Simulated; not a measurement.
Q: These are the eigenvalues of the occupied orbitals of an atom or ion with whole-number occupations (Ry). All-electron calculation, Dirac Kohn-Sham, BLYP, spin-unpolarised, spherical densities, point nucleus. Program: a radial shooting solver on a logarithmic mesh with Libxc functionals.

orbital  eigenvalue
1s1/2     -10489.09
2s1/2     -2031.726
2p1/2     -1963.271
2p3/2     -1532.780
3s1/2     -533.4392
3p1/2     -502.5760
3p3/2     -401.2108
3d3/2     -354.4991
3d5/2     -335.0690
4s1/2     -149.4778
4p1/2     -135.2933
4p3/2     -107.7507
4d3/2     -85.88073
4d5/2     -81.00134
4f5/2     -52.19892
4f7/2     -50.84211
5s1/2     -41.85099
5p1/2     -36.00087
5p3/2     -28.76156
5d3/2     -20.26262
5d5/2     -19.16359
6s1/2     -12.96507
6p1/2     -10.97566
5f5/2      -9.53599
6p3/2      -9.38455

Which element is it, and in what charge state? The configuration may be excited. Open shells, if any, fill j = l - 1/2 first.

A: Z = 100, fermium, charge +8: Fm8+ in [Rn] 5f6. The list shows which subshells hold electrons but not how many an open one holds; the 1s level, -5244.5 hartree, gives Z - s = 102.4 by -(Z - s)^2/2, which with screening and relativity narrows Z to a few neighbours, and the depths of the outer levels then fix element, charge and occupations together.

Run time: the calculation behind this took 0.27 s of wall time on one thread (processor not recorded).
